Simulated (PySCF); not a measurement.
Ga2(mu-H)2(H)4 (Ga₂H₆), SMILES [GaH3].[GaH3] (of the two monomers; the molecule is their bridged dimer), neutral, multiplicity 1. Coordinates come from a PBE-D3(BJ)/def2-TZVP optimisation. The isomer is the one that the SMILES or the coordinates give; other isomers of the formula were not compared.

Method: PBE-D3(BJ)/def2-TZVP (PySCF).

Harmonic wavenumbers (cm⁻¹): 204, 223, 403, 443, 465, 624, 644, 702, 721, 722, 1246, 1292, 1295, 1474, 1955, 1959, 1974, 1981. Rotational constants (GHz): 46.02, 1.981, 1.941; symmetry number 4.

**Question.** Work out the zero-point energy and the ideal-gas rigid-rotor harmonic-oscillator thermochemistry at 298.15 K and 1 atm.

**Answer.** ZPE = ½ Σ hcν = ½ × 18326 cm⁻¹ = 109.61 kJ/mol. H − E(el) = 126.25 kJ/mol. Entropy in J/(mol K): translation 170.86, rotation 93.12, vibration 34.82, total 298.80. G − E(el) = 37.16 kJ/mol. Cp = 86.59 J/(mol K).
